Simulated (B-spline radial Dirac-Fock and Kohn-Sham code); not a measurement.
# Binding energies of Md⁵⁶⁺

System: Md⁵⁶⁺, configuration [Kr] 4d9; nuclear rms radius 5.8921 fm (A = 258).

The run's input, task.json:

```json
{"items": [{
  "Z": 101,
  "q": 56,
  "cfg": [[1, 0, 2], [2, 0, 2], [2, 1, 6], [3, 0, 2], [3, 1, 6], [3, 2, 10], [4, 0, 2], [4, 1, 6], [4, 2, 9]],
  "A": 258,
  "rrms": 5.8921,
  "do": ["binding"]
}]}
```

Launch: `python xray_run.py task.json out`

The computed values come from a radial finite-basis atomic code: multi-electron Dirac-Fock with separately optimised hole states, Breit and Lamb-shift corrections added in first order. No correlation. Energies are counted from the vacuum level. Subshells whose hole state is unreliable or did not converge are left out.

All terms are in eV, carry their sign (relaxation lowers the binding energy) and add up to the binding energy; ⟨r⟩ is the mean radius of the orbital in the initial state.

```csv
subshell,−ε (Koopmans),relaxation,Gaunt,retardation,QED,binding energy,⟨r⟩ (bohr)
1s,149646.6,-79.17,-743.46,72.77,-359.04,148537.7,0.012
2s,31595.1,-33.95,-97.71,8.13,-63.38,31408.2,0.049
2p1/2,30645.7,-40.40,-161.53,14.18,-8.26,30449.7,0.039
2p3/2,24480.9,-32.39,-97.62,24.39,-9.01,24366.2,0.050
3s,10437.2,-10.23,-21.76,1.95,-15.10,10392.1,0.126
3p1/2,10008.5,-11.59,-34.56,2.46,-2.47,9962.3,0.118
3p3/2,8511.6,-8.95,-20.86,5.36,-2.64,8484.5,0.138
3d3/2,7862.9,-11.49,-15.37,1.46,0.90,7838.4,0.118
4s,4675.9,-1.82,-7.03,0.74,-4.79,4663.0,0.259
4p1/2,4476.1,-2.01,-10.79,0.86,-0.75,4463.4,0.254
4p3/2,3994.3,-1.52,-6.45,1.81,-0.86,3987.3,0.284
4d,3636.6,-1.66,-3.85,0.62,0.13,3631.8,0.280
```

For the deepest level, K (1s), the Breit terms make up -0.452 % of the binding energy, QED -0.242 % and orbital relaxation -0.053 %.

Going to the tabulated ground configuration of the next ion removes an electron from N4,5 (4d), computed at 3631.8 eV. NIST lists 3592 ± 5 eV as the ionisation energy of this species (theoretical), -39.80 eV from the computed value. Where a p, d or f shell is open in either ion the computed value averages over both j values and all terms, while the table refers to the lowest levels; that difference holds spin-orbit splitting (largest in heavy or highly charged ions), term energies where several electrons share open shells, and correlation, and it can reach 10 % or more.
